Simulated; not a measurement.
Results of a calculation; reference values are marked as such.
Eu42+, 21 electrons, occupied as [Ne] 3s2 3p4 3d3 4s2 (not the ground configuration). Code: a radial shooting solver on a logarithmic mesh with Libxc functionals. Model: scalar-relativistic Kohn-Sham, PBE, spin-polarised, spherical densities, finite nucleus; open shells are filled with parallel spins first (spin-orbit coupling, left out, can overturn this in heavy ions); Fermi nuclear charge, rms radius 5.1115 fm.

Unscreened Slater integrals over Kohn-Sham orbitals (cm^-1). They are taken over the spin-up orbitals. Empty in this configuration: 4p.

integral,value
"F0(4s,4s)",439230
"F0(4s,3d)",550890
"G2(4s,3d)",52106
"F0(4s,3p)",539440
"G1(4s,3p)",56274
"F0(4s,3s)",536750
"G0(4s,3s)",42996
"F0(4s,4p)",437920
"G1(4s,4p)",293800
"F0(3d,3d)",980560
"F2(3d,3d)",507330
"F4(3d,3d)",328320
"F0(3d,3p)",907500
"F2(3d,3p)",436230
"G1(3d,3p)",462080
"G3(3d,3p)",310510
"F0(3d,3s)",895130
"G2(3d,3s)",351070
"F0(3d,4p)",551250
"F2(3d,4p)",164540
"G1(3d,4p)",52553
"G3(3d,4p)",53865
"F0(3p,3p)",865170
"F2(3p,3p)",434100
"F0(3p,3s)",853710
"G1(3p,3s)",553680
"F0(3p,4p)",539660
"F2(3p,4p)",177110
"G0(3p,4p)",47852
"G2(3p,4p)",57698
"F0(3s,3s)",844820
"F0(3s,4p)",536130
"G1(3s,4p)",48892
"F0(4p,4p)",436920
"F2(4p,4p)",225810

Derived for the open shells (J is the average intra-shell exchange parameter used in DFT+U). 3p: J = F2/5 = 86820 cm^-1. 3d: Racah B = F2/49 - 5 F4/441 = 6631 cm^-1, C = 35 F4/441 = 26060 cm^-1, C/B = 3.93, F4/F2 = 0.647, J = (F2 + F4)/14 = 59690 cm^-1.

The calculation behind this took 0.16 s of wall time on one thread (processor not recorded).
